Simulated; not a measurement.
The numbers below are computed, except where a source is named.
Sc8+, configuration [He] 2s2 2p(1/2: 2, 3/2: 3) 3s2 3p(1/2: 2, 3/2: 0) (not the ground configuration). Code: a radial shooting solver on a logarithmic mesh with Libxc functionals. Model: Dirac Kohn-Sham, relativistic LDA (MacDonald-Vosko exchange, VWN5 correlation), spin-unpolarised, spherical densities, finite nucleus; Fermi nuclear charge, rms radius 3.5459 fm.

Unscreened Slater integrals over Kohn-Sham orbitals (cm^-1). Large and small components are both included. Empty in this configuration: 3p3/2.

integral          value
F0(3p1/2,3p1/2)  212900
F0(3p1/2,3s1/2)  213280
G1(3p1/2,3s1/2)  141570
F0(3p1/2,2p3/2)  284570
G2(3p1/2,2p3/2)   27287
F0(3p1/2,2p1/2)  284940
G0(3p1/2,2p1/2)   26064
F0(3p1/2,3p3/2)  212390
G2(3p1/2,3p3/2)  107900
F0(3s1/2,3s1/2)  213940
F0(3s1/2,2p3/2)  281680
G1(3s1/2,2p3/2)   26258
F0(3s1/2,2p1/2)  281990
G1(3s1/2,2p1/2)   26291
F0(3s1/2,3p3/2)  212780
G1(3s1/2,3p3/2)  141410
F0(2p3/2,2p3/2)  669950
F2(2p3/2,2p3/2)  315340
F0(2p3/2,2p1/2)  672750
G2(2p3/2,2p1/2)  315300
F0(2p3/2,3p3/2)  283390
F2(2p3/2,3p3/2)   63709
G0(2p3/2,3p3/2)   25845
G2(2p3/2,3p3/2)   27329
F0(2p1/2,2p1/2)  675590
F0(2p1/2,3p3/2)  283760
G2(2p1/2,3p3/2)   27268
F0(3p3/2,3p3/2)  211890
F2(3p3/2,3p3/2)  107720

Run time: the calculation behind this needed 0.08 s on one thread (processor not recorded).
